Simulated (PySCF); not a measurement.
H$_{2}$Ga (SMILES [GaH2+]), charge +1, singlet, geometry from GFN2-xTB (such geometries of metal compounds can be far from the true shape).

Input for PySCF:
```python
from pyscf import gto, scf, dft

mol = gto.Mole()
mol.atom = '''
    Ga    0.000000    0.000000    0.000000
    H    -0.000000   -0.000000   -1.563554
    H     0.000000    0.000000    1.563554
'''
mol.basis = 'cc-pvdz'
mol.charge = 1
mol.spin = 0
mol.verbose = 4
mol.build()

mf = dft.RKS(mol)
mf.xc = 'wb97m_v'
mf.grids.atom_grid = (99, 590)
mf.grids.prune = None
mf.kernel()
```

Estimate the HOMO energy that WB97M-V/cc-pVDZ (PySCF) returns for this input.

-18.63 eV

Predict the HOMO-LUMO gap from WB97M-V/cc-pVDZ.

12.18 eV

Work out the nuclear repulsion energy from the geometry above (it depends on neither functional nor basis).

21.1528 Eh

Predict the Mulliken (on the basis functions themselves) charges in atom order from WB97M-V/cc-pVDZ.

Ga1 0.78, H2 0.11, H3 0.11
